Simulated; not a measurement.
Results of a calculation; reference values are marked as such.
All-electron atom: Np72+ in [Ar] 3d3 (the NIST ground configuration). Level of theory: scalar-relativistic Kohn-Sham, BLYP, spin-polarised, spherical densities, finite nucleus; open shells are filled with parallel spins first (spin-orbit coupling, left out, can overturn this in heavy ions); Fermi nuclear charge, rms radius 5.7436 fm (a radial shooting solver on a logarithmic mesh with Libxc functionals).

Radial electron density D(r) = 4 pi r^2 rho(r):

| r (bohr) | D(r) (e/bohr) | spin D(r) |
|---|---|---|
| 0.001021 | 23.83 | -0.000714 |
| 0.001267 | 31.28 | -0.000929 |
| 0.001572 | 40.59 | -0.00119 |
| 0.001952 | 51.91 | -0.00150 |
| 0.002422 | 65.24 | -0.00185 |
| 0.003006 | 80.22 | -0.00223 |
| 0.003701 | 95.47 | -0.00256 |
| 0.004593 | 110.8 | -0.00282 |
| 0.005701 | 123.8 | -0.00283 |
| 0.007075 | 132.1 | -0.00222 |
| 0.008781 | 134.1 | 0.0000527 |
| 0.0109 | 129.7 | 0.00706 |
| 0.01342 | 122.2 | 0.0265 |
| 0.01665 | 116.7 | 0.0829 |
| 0.02067 | 120.7 | 0.236 |
| 0.02565 | 137.1 | 0.624 |
| 0.03184 | 159.4 | 1.53 |
| 0.03951 | 171.0 | 3.45 |
| 0.04865 | 158.2 | 6.83 |
| 0.06038 | 123.5 | 12.3 |
| 0.07494 | 92.71 | 19.1 |
| 0.093 | 88.34 | 24.7 |
| 0.1154 | 98.68 | 25.4 |
| 0.1421 | 90.98 | 20.2 |
| 0.1764 | 56.81 | 11.3 |
| 0.2189 | 21.72 | 4.18 |
| 0.2717 | 4.637 | 0.918 |
| 0.3372 | 0.4939 | 0.106 |
| 0.4185 | 0.02301 | 0.00562 |

D(r) has 3 maxima, at r = 0.00837, 0.0395, 0.121 bohr, and minima at 0.0173, 0.0859 bohr, inside which lie 1.87, 10.79 electrons.

The calculation behind this took 0.14 s of wall time on one thread (processor not recorded).
